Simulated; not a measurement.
Reactions of H₇NO₆Si₂ (`O[Si](O)(O)N[Si](O)(O)O`).

Program: an electronic-structure code. Geometries: PBE0-D4/def2-TZVP. ΔE: electronic, gas phase. CBS: MP2 limit from def2 TZ/QZ plus the TZ coupled-cluster correction, frozen cores. This one scheme is used for every species. Functionals use def2-TZVPP. def2 core potentials past Kr. For Te outer-core shells are correlated without core-valence functions, which leaves a few kJ/mol of doubt a bond. Each species was taken in one conformer, which may not be the lowest.

```tsv
reaction	PBE-D4 (kJ/mol)	B2PLYP (kJ/mol)	PBE0-D4 (kJ/mol)	CCSD/CBS(def2) (kJ/mol)
`O[Si](O)(O)N[Si](O)(O)O` + H₂Te → `O[Si](O)(O)[TeH]` + `N[Si](O)(O)O`	28	37	33	37
`O[Si](O)(O)N[Si](O)(O)O` + CH₃OH → `CO[Si](O)(O)O` + `N[Si](O)(O)O`	-14	-24	-15	-23
`O[Si](O)(O)N[Si](O)(O)O` + `C[SiH](O)[SiH2]O` → `C[SiH](O)[Si](O)(O)O` + `O[SiH2]N[Si](O)(O)O`	12	13	16	14
`O[Si](O)(O)N[Si](O)(O)O` + `CCS` → `CCS[Si](O)(O)O` + `N[Si](O)(O)O`	18	28	22	28
`O[Si](O)(O)N[Si](O)(O)O` + `O[SiH2]O` → `O[SiH2]O[Si](O)(O)O` + `N[Si](O)(O)O`	-40	-51	-44	-52
`O[Si](O)(O)N[Si](O)(O)O` + `BO` → `BO[Si](O)(O)O` + `N[Si](O)(O)O`	-4	-18	-8	-18
`O[Si](O)(O)N[Si](O)(O)O` + `[OH][Al]([F])[Cl]` → `O[Si](O)(O)[O][Al]([F])[Cl]` + `N[Si](O)(O)O`	-38	-52	-43	-53
`O[Si](O)(O)N[Si](O)(O)O` + `O[SiH2]S` → `O[SiH2]S[Si](O)(O)O` + `N[Si](O)(O)O`	6	20	10	20
```

Question: Give the CCSD(T)/CBS values in the same order. (Best estimate.)

Answer: The calculation gave: 36, -20, 14, 26, -50, -14, -49, 16 kJ/mol.

Largest T1 diagnostic: 0.014, for `BO`.

Wall times of runs on species here (3 to 16 atoms): PBE-D4/def2-TZVPP single point (19 runs), 0.3 to 13 s each on 2 to 4 threads, plus one NVIDIA H100 GPU for 6 of the runs; PBE0-D4/def2-TZVP vibrational analysis (12 runs), 1.5 s to 4.1 min each on 2 to 4 threads, plus one NVIDIA H100 GPU for 2 of the runs. They ran on various AMD EPYC, Arm Neoverse and Intel Xeon processors (where recorded). Some hosts and some GPUs were shared, so the times are rough. The program was a development build.
